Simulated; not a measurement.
All-electron atom: Mc9+ in [Hg] 5f14 6p(1/2: 2, 3/2: 3) 6d(3/2: 4, 5/2: 3) (not the ground configuration). Method: Dirac Kohn-Sham, relativistic LDA (MacDonald-Vosko exchange, VWN5 correlation), spin-unpolarised, spherical densities, finite nucleus; Fermi nuclear charge, rms radius 6.1 fm (estimated from 0.836 A^(1/3) + 0.57 fm); computed with a radial shooting solver on a logarithmic mesh with Libxc functionals.

Normalised radial functions P(r) = r R(r) (large component), r in bohr:

```
   r/bohr * 6s1/2 (the largest magnitude, 1.34, reaches the edge; | marks zero)
 0.001875                             |   *
 0.002501                             |   *
 0.003336                             |   *
 0.004485                             |   *
 0.005981                             |  *
 0.007978                             |*
  0.01064                            *|
  0.01431                          *  |
  0.01908                        *    |
  0.02545                       *     |
  0.03421                         *   |
  0.04563                             |*
  0.06086                             |      *
  0.08183                             |       *
   0.1091                             |*
   0.1456                    *        |
   0.1957                   *         |
    0.261                             |   *
   0.3482                             |               *
   0.4681                             |    *
   0.6243            *                |
   0.8327  *                          |
    1.119           *                 |
    1.493                      *      |
    1.991                            *|
    2.677                             *
    3.571                             *
```

6s1/2: eigenvalue -298.16 eV, 5 radial nodes at r = 0.00954, 0.0426, 0.112, 0.243, 0.501 bohr, <r> = 0.859 bohr, 90 % of the charge inside 1.20 bohr.

Cost: the run behind this took 0.19 s (wall time) on one thread (processor not recorded).
